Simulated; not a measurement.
Two members of one family (GaH3 adduct), computed with an electronic-structure code in the gas phase; def2 core potentials for Te, no spin–orbit coupling. The two geometries come from different levels. A negative affinity means that the extra electron isn't bound at that geometry and level; within about 0.2 eV of zero the sign isn't settled. Binding counts from free atoms in the multiplicity of their measured ground term, without zero-point energy. A dash marks a value that wasn't run or was left out as unsound. The structures are stationary points that may keep the symmetry of their start. Remarks come from the PBE and PBE0 runs and from stability tests at other levels; not every state was tested. A HOMO above zero means that the electron is unbound at that level and held by the basis, or that self-interaction error raises the level; the energy of removing that electron tells which. HOMO above LUMO (over both spins in singlets and doublets, within one spin in higher multiplets; at PBE or PBE0), or a gap under 0.15 eV within one spin, warns that the state may not be the lowest or that an electron is smeared out.

First: Ga(SeMe2)H3 (singlet, charge 0, PBE0-D4/def2-SVP geometry).

Cartesian coordinates in Å:
```
Ga -1.4656 1.5248 0.1491
Se -0.5613 -0.8605 -0.4040
C 0.3547 -1.1880 1.2735
C 0.9775 -0.3024 -1.4419
H 0.8830 -0.2762 1.5825
H 1.0471 -2.0316 1.1617
H -0.4168 -1.4348 2.0150
H 1.4624 0.5476 -0.9432
H 1.6723 -1.1439 -1.5596
H 0.6019 0.0121 -2.4234
H -2.5706 1.1322 1.2062
H -1.9057 1.9468 -1.3077
H -0.0788 2.0739 0.6918
```

| level | HOMO (eV) | LUMO (eV) | gap (eV) | vertical EA (eV) | vertical triplet (eV) | binding per atom (eV) |
| --- | --- | --- | --- | --- | --- | --- |
| PBE-D4/def2-SVP | -6.31 | -0.98 | 5.33 | – | – | 3.26 |
| PBE-D4/def2-TZVP | -6.38 | -1.18 | 5.19 | – | 5.06 | 3.25 |
| PBE-D4/def2-TZVPD | -6.39 | -1.30 | 5.09 | -0.42 | – | 3.25 |
| PBE0-D4/def2-TZVP | -7.51 | -0.27 | 7.24 | – | 5.24 | 3.22 |
| PBE0-D4/def2-TZVPD | -7.51 | -0.46 | 7.05 | -0.54 | – | 3.22 |

Remarks: HOMO above zero (-1 doublet), gap within one spin near zero at PBE or PBE0 (-1 doublet).

Second: Ga(TeMe2)H3 (singlet, charge 0, PBE-D4/def2-SVP geometry).

Cartesian coordinates in Å:
```
Ga -1.9435 0.4537 0.9960
Te 0.4430 -0.9717 0.7229
C 1.6745 0.7991 0.4969
C 0.1910 -1.2723 -1.4095
H 1.1116 1.5256 -0.1167
H 2.6378 0.5257 0.0312
H 1.8406 1.2100 1.5103
H -0.2164 -0.3376 -1.8382
H 1.1602 -1.5437 -1.8645
H -0.5387 -2.0932 -1.5354
H -1.7548 0.9969 2.4760
H -2.9623 -0.7401 0.7468
H -1.6431 1.4474 -0.2158
```

Problem. Estimate the same table for the second.

Solution. 
```
             level  HOMO (eV)  LUMO (eV)  gap (eV)  vertical EA (eV)  vertical triplet (eV)  binding per atom (eV)
   PBE-D4/def2-SVP      -6.02      -1.83      4.18                 –                      –                   3.19
  PBE-D4/def2-TZVP      -6.05      -1.99      4.07                 –                   3.94                   3.19
 PBE-D4/def2-TZVPD      -6.06      -2.04      4.03              0.07                      –                   3.19
 PBE0-D4/def2-TZVP      -7.07      -1.16      5.91                 –                   4.06                   3.16
PBE0-D4/def2-TZVPD      -7.07      -1.24      5.83             -0.06                      –                   3.16
```

Remarks: HOMO above zero (-1 doublet).

Wall times with 13 atoms in the input: PBE-D4/def2-SVP single point (2 runs), 2 to 2.5 s each; PBE-D4/def2-TZVP single point (5 runs), 3.6 to 8.5 s each; PBE-D4/def2-TZVPD single point (4 runs), 4.9 to 31 s each; PBE-D4/def2-SVP relaxation, 13 s; PBE0-D4/def2-TZVP single point (6 runs), 6 to 23 s each; PBE0-D4/def2-TZVPD single point (4 runs), 8 to 60 s each; PBE0-D4/def2-SVP relaxation, 40 s. They ran on 2 threads of AMD EPYC 7R13. Launch command: `dft run in.yaml --threads 2 --pin off --events-out ev --progress --plain --max-ram 32768MiB --backend cpu`. The times give a sense of scale, and aren't a controlled comparison. The hosts were shared, so the times are rough. The program was a development build.
